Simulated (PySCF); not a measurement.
Isomers of C5H7NO3Si.

All values: PBE0/pcSseg-1 (PySCF) at GFN2-xTB geometries, gas phase, one conformer each.

Problem. Rank by dipole moment, lowest first.
A. `[CH3:1][O:2][C:3](=[O:4])[C@@:5]([SiH3:6])([C:7]#[N:8])[CH:9]=[O:10]` with C1–O2–C3–O4 2°, O2–C3–C5–Si6 -93°, C3–C5–C9–O10 -167°
B. `[CH3:1][C:2](=[O:3])[c:4]1[n:5][o:6][cH:7][c:8]1[O:9][SiH3:10]` with C1–C2–C4–N5 0°, C7–C8–O9–Si10 0°
C. `[CH2:1]=[CH:2][C@H:3]([O:4][SiH2:5][C:6]#[N:7])[C:8](=[O:9])[OH:10]` with C1–C2–C3–O4 5°, C2–C3–O4–Si5 -101°, C3–O4–Si5–C6 168°, C2–C3–C8–O9 111°, C3–C8–O10–H 178°
D. `[O:1]=[CH:2][O:3][Si@@H:4]([OH:5])[n:6]1[cH:7][cH:8][cH:9][cH:10]1` with O1–C2–O3–Si4 1°, C2–O3–Si4–O5 42°, O3–Si4–O5–H -46°, O3–Si4–N6–C7 21°
E. `[CH3:1][C:2](=[O:3])[O:4][C@@:5]([SiH3:6])([C:7]#[N:8])[CH:9]=[O:10]` with C1–C2–O4–C5 172°, C2–O4–C5–Si6 25°, O4–C5–C9–O10 19°
F. `[CH3:1]/[CH:2]=[C:3](/[C:4]#[N:5])[O:6][SiH2:7][O:8][CH:9]=[O:10]` with C2–C3–O6–Si7 174°, C3–O6–Si7–O8 56°, O6–Si7–O8–C9 173°, Si7–O8–C9–O10 -2°

Solution. D (1.26 D), B (2.74 D), E (3.25 D), F (4.01 D), A (4.86 D), C (6.99 D).

Problem. Rank by LUMO energy, lowest first.
A. `[O:1]=[CH:2][O:3][Si@@H:4]([OH:5])[n:6]1[cH:7][cH:8][cH:9][cH:10]1` with O1–C2–O3–Si4 1°, C2–O3–Si4–O5 42°, O3–Si4–O5–H -46°, O3–Si4–N6–C7 21°
B. `[CH3:1][C:2](=[O:3])[c:4]1[n:5][o:6][cH:7][c:8]1[O:9][SiH3:10]` with C1–C2–C4–N5 0°, C7–C8–O9–Si10 0°
C. `[CH2:1]=[CH:2][C@H:3]([O:4][SiH2:5][C:6]#[N:7])[C:8](=[O:9])[OH:10]` with C1–C2–C3–O4 5°, C2–C3–O4–Si5 -101°, C3–O4–Si5–C6 168°, C2–C3–C8–O9 111°, C3–C8–O10–H 178°
D. `[CH3:1]/[CH:2]=[C:3](/[C:4]#[N:5])[O:6][SiH2:7][O:8][CH:9]=[O:10]` with C2–C3–O6–Si7 174°, C3–O6–Si7–O8 56°, O6–Si7–O8–C9 173°, Si7–O8–C9–O10 -2°
E. `[CH3:1][C:2](=[O:3])[O:4][C@@:5]([SiH3:6])([C:7]#[N:8])[CH:9]=[O:10]` with C1–C2–O4–C5 172°, C2–O4–C5–Si6 25°, O4–C5–C9–O10 19°

Solution. B (-1.74 eV), E (-1.56 eV), D (-1.28 eV), C (-1.01 eV), A (-0.56 eV).

Problem. Rank by HOMO energy, lowest first.
A. `[CH3:1][C:2](=[O:3])[c:4]1[n:5][o:6][cH:7][c:8]1[O:9][SiH3:10]` with C1–C2–C4–N5 0°, C7–C8–O9–Si10 0°
B. `[CH3:1][O:2][C:3](=[O:4])[C@@:5]([SiH3:6])([C:7]#[N:8])[CH:9]=[O:10]` with C1–O2–C3–O4 2°, O2–C3–C5–Si6 -93°, C3–C5–C9–O10 -167°
C. `[CH:1]#[C:2][C:3](=[O:4])[O:5][Si@@H:6]([CH3:7])[NH:8][CH:9]=[O:10]` with C2–C3–O5–Si6 -178°, C3–O5–Si6–C7 -127°, O5–Si6–N8–C9 -179°, Si6–N8–C9–O10 1°
D. `[O:1]=[CH:2][O:3][Si@@H:4]([OH:5])[n:6]1[cH:7][cH:8][cH:9][cH:10]1` with O1–C2–O3–Si4 1°, C2–O3–Si4–O5 42°, O3–Si4–O5–H -46°, O3–Si4–N6–C7 21°
E. `[CH3:1]/[CH:2]=[C:3](/[C:4]#[N:5])[O:6][SiH2:7][O:8][CH:9]=[O:10]` with C2–C3–O6–Si7 174°, C3–O6–Si7–O8 56°, O6–Si7–O8–C9 173°, Si7–O8–C9–O10 -2°

Solution. B (-8.10 eV), C (-7.80 eV), E (-7.53 eV), A (-7.40 eV), D (-6.36 eV).

All values together:

| SMILES | μ (D) | HOMO (eV) | LUMO (eV) | lowest IAO charge (e) | highest IAO charge (e) | lowest Hirshfeld charge (e) | highest Hirshfeld charge (e) |
| --- | --- | --- | --- | --- | --- | --- | --- |
| C=C[C@H](O[SiH2]C#N)C(=O)O | 6.99 | -8.21 | -1.01 | -0.618 (O) | +0.994 (Si) | -0.213 (N) | +0.402 (Si) |
| C/C=C(/C#N)O[SiH2]OC=O | 4.01 | -7.53 | -1.28 | -0.587 (O) | +1.204 (Si) | -0.249 (O) | +0.470 (Si) |
| O=CO[Si@@H](O)n1cccc1 | 1.26 | -6.36 | -0.56 | -0.786 (O) | +1.428 (Si) | -0.298 (O) | +0.520 (Si) |
| C#CC(=O)O[Si@@H](C)NC=O | 3.13 | -7.80 | -1.74 | -0.742 (C) | +1.244 (Si) | -0.271 (O) | +0.481 (Si) |
| CC(=O)O[C@@]([SiH3])(C#N)C=O | 3.25 | -8.20 | -1.56 | -0.467 (C) | +0.653 (Si) | -0.214 (O) | +0.288 (Si) |
| COC(=O)[C@@]([SiH3])(C#N)C=O | 4.86 | -8.10 | -1.59 | -0.462 (O) | +0.660 (Si) | -0.237 (O) | +0.356 (Si) |
| CC(=O)c1nocc1O[SiH3] | 2.74 | -7.40 | -1.74 | -0.553 (O) | +0.874 (Si) | -0.226 (O) | +0.406 (Si) |

Conformers: `[CH2:1]=[CH:2][C@H:3]([O:4][SiH2:5][C:6]#[N:7])[C:8](=[O:9])[OH:10]` with C1–C2–C3–O4 5°, C2–C3–O4–Si5 -101°, C3–O4–Si5–C6 168°, C2–C3–C8–O9 111°, C3–C8–O10–H 178°; `[CH3:1]/[CH:2]=[C:3](/[C:4]#[N:5])[O:6][SiH2:7][O:8][CH:9]=[O:10]` with C2–C3–O6–Si7 174°, C3–O6–Si7–O8 56°, O6–Si7–O8–C9 173°, Si7–O8–C9–O10 -2°; `[O:1]=[CH:2][O:3][Si@@H:4]([OH:5])[n:6]1[cH:7][cH:8][cH:9][cH:10]1` with O1–C2–O3–Si4 1°, C2–O3–Si4–O5 42°, O3–Si4–O5–H -46°, O3–Si4–N6–C7 21°; `[CH:1]#[C:2][C:3](=[O:4])[O:5][Si@@H:6]([CH3:7])[NH:8][CH:9]=[O:10]` with C2–C3–O5–Si6 -178°, C3–O5–Si6–C7 -127°, O5–Si6–N8–C9 -179°, Si6–N8–C9–O10 1°; `[CH3:1][C:2](=[O:3])[O:4][C@@:5]([SiH3:6])([C:7]#[N:8])[CH:9]=[O:10]` with C1–C2–O4–C5 172°, C2–O4–C5–Si6 25°, O4–C5–C9–O10 19°; `[CH3:1][O:2][C:3](=[O:4])[C@@:5]([SiH3:6])([C:7]#[N:8])[CH:9]=[O:10]` with C1–O2–C3–O4 2°, O2–C3–C5–Si6 -93°, C3–C5–C9–O10 -167°; `[CH3:1][C:2](=[O:3])[c:4]1[n:5][o:6][cH:7][c:8]1[O:9][SiH3:10]` with C1–C2–C4–N5 0°, C7–C8–O9–Si10 0°.

Cost: 7 timed runs behind this (PBE0/pcSseg-1 NMR shielding; inputs of 17 atoms) needed 63 to 94 s of wall time each (median 78 s), on one thread of Arm Neoverse N1 or Arm Neoverse V1. The hosts were shared with other jobs, which can slow a run.
